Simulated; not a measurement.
**Molecular dynamics of C3H8BNSi**

Input file:

```yaml
crystal:
  periodic: [false, false, false]
  atoms:
    - { symbol: B, position_ang: [-0.635666, -1.159527, -0.931014] }
    - { symbol: C, position_ang: [-0.045861, -0.440401, 0.244446] }
    - { symbol: C, position_ang: [1.41976, -0.58649, 0.689918] }
    - { symbol: Si, position_ang: [-0.494436, 1.019453, -1.166077] }
    - { symbol: C, position_ang: [-0.729261, 0.851101, 0.659615] }
    - { symbol: "N", position_ang: [-1.145177, 1.478611, 1.72129] }
    - { symbol: H, position_ang: [-1.791914, -1.143794, -1.095283] }
    - { symbol: H, position_ang: [0.02841, -1.901671, -1.532695] }
    - { symbol: H, position_ang: [1.418748, -1.092959, 1.66741] }
    - { symbol: H, position_ang: [1.985343, -1.204894, -0.016905] }
    - { symbol: H, position_ang: [1.922744, 0.381942, 0.817652] }
    - { symbol: H, position_ang: [0.702255, 1.719962, -1.562394] }
    - { symbol: H, position_ang: [-1.636396, 1.246108, -2.017583] }
    - { symbol: H, position_ang: [-1.011349, 0.803259, 2.550421] }
basis:
  gaussian: { orbitals: STO-3G }
hamiltonian:
  xc: r2scanh
md:
  timestep: 0.5
  n_steps: 31
  ensemble: nvt_nose_hoover
  temperature: 1000.0
  initial_velocities: maxwell_boltzmann
  seed: 265977
scf:
  lower_state_search: "off"
```

Run as:

```bash
$ dft run input.yaml --threads 1 --pin off --max-ram 2048MiB --backend cpu --events-out ev --progress --plain --runs-dir out
```

It starts from a relaxed structure.

Output, in part (step lines, the closing report, with atoms numbered from 0):

```
md step     0: t =     0.00 fs  T =  1000.0 K  F+E_penalty+E_count = -13121.65881886 eV  E_kin = 1.551120 eV  conserved = -13120.10769887 eV  (14 SCF iters)
md step     1: t =     0.50 fs  T =   984.1 K  F+E_penalty+E_count = -13121.63376460 eV  E_kin = 1.526531 eV  conserved = -13120.10723380 eV  (20 SCF iters)
md step     2: t =     1.00 fs  T =   940.4 K  F+E_penalty+E_count = -13121.56497752 eV  E_kin = 1.458605 eV  conserved = -13120.10637460 eV  (20 SCF iters)
md step     3: t =     1.50 fs  T =   876.7 K  F+E_penalty+E_count = -13121.46531415 eV  E_kin = 1.359941 eV  conserved = -13120.10538071 eV  (20 SCF iters)
md step     4: t =     2.00 fs  T =   803.0 K  F+E_penalty+E_count = -13121.35003348 eV  E_kin = 1.245576 eV  conserved = -13120.10447813 eV  (20 SCF iters)
md step     5: t =     2.50 fs  T =   728.2 K  F+E_penalty+E_count = -13121.23324734 eV  E_kin = 1.129490 eV  conserved = -13120.10380269 eV  (20 SCF iters)
md step     6: t =     3.00 fs  T =   659.1 K  F+E_penalty+E_count = -13121.12567946 eV  E_kin = 1.022363 eV  conserved = -13120.10339734 eV  (20 SCF iters)
md step     7: t =     3.50 fs  T =   600.1 K  F+E_penalty+E_count = -13121.03386582 eV  E_kin = 0.930756 eV  conserved = -13120.10324041 eV  (20 SCF iters)
md step     8: t =     4.00 fs  T =   552.7 K  F+E_penalty+E_count = -13120.96041068 eV  E_kin = 0.857325 eV  conserved = -13120.10327922 eV  (20 SCF iters)
md step     9: t =     4.50 fs  T =   516.8 K  F+E_penalty+E_count = -13120.90478672 eV  E_kin = 0.801604 eV  conserved = -13120.10345320 eV  (20 SCF iters)
md step    10: t =     5.00 fs  T =   490.6 K  F+E_penalty+E_count = -13120.86433293 eV  E_kin = 0.760999 eV  conserved = -13120.10369567 eV  (20 SCF iters)
md step    11: t =     5.50 fs  T =   471.9 K  F+E_penalty+E_count = -13120.83536285 eV  E_kin = 0.731899 eV  conserved = -13120.10393200 eV  (20 SCF iters)
md step    12: t =     6.00 fs  T =   458.3 K  F+E_penalty+E_count = -13120.81438349 eV  E_kin = 0.710891 eV  conserved = -13120.10408300 eV  (20 SCF iters)
md step    13: t =     6.50 fs  T =   448.7 K  F+E_penalty+E_count = -13120.79932844 eV  E_kin = 0.695969 eV  conserved = -13120.10408760 eV  (20 SCF iters)
md step    14: t =     7.00 fs  T =   443.1 K  F+E_penalty+E_count = -13120.79043609 eV  E_kin = 0.687375 eV  conserved = -13120.10394364 eV  (20 SCF iters)
md step    15: t =     7.50 fs  T =   443.2 K  F+E_penalty+E_count = -13120.79017618 eV  E_kin = 0.687490 eV  conserved = -13120.10374161 eV  (20 SCF iters)
md step    16: t =     8.00 fs  T =   450.9 K  F+E_penalty+E_count = -13120.80178635 eV  E_kin = 0.699386 eV  conserved = -13120.10364974 eV  (20 SCF iters)
md step    17: t =     8.50 fs  T =   467.0 K  F+E_penalty+E_count = -13120.82670261 eV  E_kin = 0.724344 eV  conserved = -13120.10382696 eV  (20 SCF iters)
md step    18: t =     9.00 fs  T =   489.7 K  F+E_penalty+E_count = -13120.86220996 eV  E_kin = 0.759624 eV  conserved = -13120.10430215 eV  (20 SCF iters)
md step    19: t =     9.50 fs  T =   514.6 K  F+E_penalty+E_count = -13120.90106743 eV  E_kin = 0.798141 eV  conserved = -13120.10492263 eV  (20 SCF iters)
md step    20: t =    10.00 fs  T =   535.5 K  F+E_penalty+E_count = -13120.93378407 eV  E_kin = 0.830649 eV  conserved = -13120.10544391 eV  (20 SCF iters)
md step    21: t =    10.50 fs  T =   547.5 K  F+E_penalty+E_count = -13120.95225179 eV  E_kin = 0.849217 eV  conserved = -13120.10568632 eV  (20 SCF iters)
md step    22: t =    11.00 fs  T =   547.9 K  F+E_penalty+E_count = -13120.95249340 eV  E_kin = 0.849891 eV  conserved = -13120.10561913 eV  (20 SCF iters)
md step    23: t =    11.50 fs  T =   537.2 K  F+E_penalty+E_count = -13120.93523520 eV  E_kin = 0.833302 eV  conserved = -13120.10533164 eV  (20 SCF iters)
md step    24: t =    12.00 fs  T =   518.0 K  F+E_penalty+E_count = -13120.90467068 eV  E_kin = 0.803514 eV  conserved = -13120.10494530 eV  (20 SCF iters)
md step    25: t =    12.50 fs  T =   494.0 K  F+E_penalty+E_count = -13120.86665931 eV  E_kin = 0.766290 eV  conserved = -13120.10455044 eV  (20 SCF iters)
md step    26: t =    13.00 fs  T =   469.1 K  F+E_penalty+E_count = -13120.82732387 eV  E_kin = 0.727707 eV  conserved = -13120.10419230 eV  (20 SCF iters)
md step    27: t =    13.50 fs  T =   447.0 K  F+E_penalty+E_count = -13120.79229060 eV  E_kin = 0.693367 eV  conserved = -13120.10389180 eV  (20 SCF iters)
md step    28: t =    14.00 fs  T =   430.7 K  F+E_penalty+E_count = -13120.76632630 eV  E_kin = 0.668026 eV  conserved = -13120.10366379 eV  (20 SCF iters)
md step    29: t =    14.50 fs  T =   422.5 K  F+E_penalty+E_count = -13120.75308369 eV  E_kin = 0.655327 eV  conserved = -13120.10352479 eV  (20 SCF iters)
md step    30: t =    15.00 fs  T =   423.9 K  F+E_penalty+E_count = -13120.75482308 eV  E_kin = 0.657517 eV  conserved = -13120.10349401 eV  (20 SCF iters)
md step    31: t =    15.50 fs  T =   435.3 K  F+E_penalty+E_count = -13120.77210110 eV  E_kin = 0.675143 eV  conserved = -13120.10359125 eV  (21 SCF iters)
Total energy: -13120.77210780 eV, -482.1794813829 hartree
Atom 0 at    -0.671053    -1.104699    -0.991403 Å, force    -0.708814    -0.259984    -0.438131 eV/Å
Atom 1 at     0.012907    -0.480441     0.256042 Å, force    -0.801083     0.003460     0.755749 eV/Å
Atom 2 at     1.529016    -0.596406     0.819769 Å, force    -3.141954    -1.602701    -2.327173 eV/Å
Atom 3 at    -0.552809     1.008942    -1.210345 Å, force     0.481063    -0.940923     1.269529 eV/Å
Atom 4 at    -0.730660     0.794709     0.681164 Å, force     1.873841    -0.892999    -2.595570 eV/Å
Atom 5 at    -1.107282     1.528288     1.662756 Å, force    -0.718391    -0.411680     1.998624 eV/Å
Atom 6 at    -1.904277    -1.166582    -1.075629 Å, force     1.625897     0.485593     0.591477 eV/Å
Atom 7 at    -0.155634    -1.951355    -1.645297 Å, force     0.175508     0.792177     0.404961 eV/Å
Atom 8 at     1.442972    -1.493587     1.462569 Å, force     0.239237     0.389621     0.252101 eV/Å
Atom 9 at     2.165203    -0.914036    -0.052347 Å, force     0.050194     1.122002     1.106297 eV/Å
Atom 10 at     1.680096     0.312828     1.391837 Å, force     1.207440     0.262472     0.015333 eV/Å
Atom 11 at     0.656813     1.734774    -1.386068 Å, force     0.451455     0.313767    -0.342121 eV/Å
Atom 12 at    -1.694548     1.711321    -1.659110 Å, force    -0.783854     0.012535    -0.597655 eV/Å
Atom 13 at    -1.078943     0.856356     2.526866 Å, force     0.049460     0.726659    -0.093420 eV/Å
Dipole moment:     0.383039     0.062322     0.126980 e Å
```

All steps were run. The conserved energy stayed within 0.32 meV per atom of its start (net change 0.29 meV per atom), so the integration is sound. The mean temperature of the second half is 52 % below the set value. A run of 0.015 ps of so small a system gives no equilibrium averages. Limits of this set-up: minimal basis.

The same pairs are bonded in the first frame and the last. Pairs count as bonded within 1.25 times the sum of covalent radii (0.12 Å more for H–H).

Last frame:

```xyz
14
Properties=species:S:1:pos:R:3
B -0.671 -1.105 -0.991
C 0.013 -0.480 0.256
C 1.529 -0.596 0.820
Si -0.553 1.009 -1.210
C -0.731 0.795 0.681
N -1.107 1.528 1.663
H -1.904 -1.167 -1.076
H -0.156 -1.951 -1.645
H 1.443 -1.494 1.463
H 2.165 -0.914 -0.052
H 1.680 0.313 1.392
H 0.657 1.735 -1.386
H -1.694 1.711 -1.659
H -1.079 0.856 2.527
```

Run time: 110 s on 1 thread of Arm Neoverse V2 (shared host), peak memory 0.1 GiB.
